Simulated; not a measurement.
# One molecule, several partners

CH₂O (SMILES C=O) beside different partners, each pair relaxed from a docking trial to one local arrangement, named by its closest contact against the van der Waals radii; a more strongly bound one may exist. Pairs that react, share a proton or have a doubtful reference are left out. Counterpoise interaction energies from the frozen fragments; negative means bound. Gas-phase electronic energies, without zero-point energy, by CCSD(T) at an estimated basis limit (MP2 extrapolated from triple and quadruple zeta, plus CCSD(T) − MP2 in triple zeta); the program, def2-TZVPPD and QZVPPD, frozen cores, core potentials past krypton, on PBE0-D4/def2-TZVP structures. Extrapolation: Hartree–Fock as exp(−7.88 √X), correlation as X^−2.97.

```csv
partner,"closest contact, atom of CH₂O first (Å)",Hartree–Fock limit (kJ/mol),interaction energy (kJ/mol)
H₂Te,O···H 2.39,1.8,-8.9
C₄H₁₂N⁺ (SMILES C[N+](C)(C)C),O···H 2.34,-41.7,-47.4
CO₂,O···C 2.87,-6.9,-12.2
CH₄,C···C 3.47,1.1,-3.3
H₂S,O···H 2.21,-3.1,?
CH₄O (SMILES CO),C···O 2.72,-4.6,-13.9
```

Task: What is the interaction energy with H₂S? (An estimate is asked for; the value comes from the calculation.)

Result: Computed: -12.4 kJ/mol. It counts from the two fragments frozen as in the pair.

No T1 diagnostic of these runs exceeds 0.018. The filled d shells of Te are correlated in sets not built for that, so values that involve them are less sure.

For scale, one of the runs: CCSD(T)/def2-TZVPPD, 500 basis functions (an equivalent command: `dft run in.yaml --threads 4 --backend cuda`). The run took 33 s on 4 CPU threads and a share of one NVIDIA H100 (shared host), with 1.1 GiB of host memory at its peak.
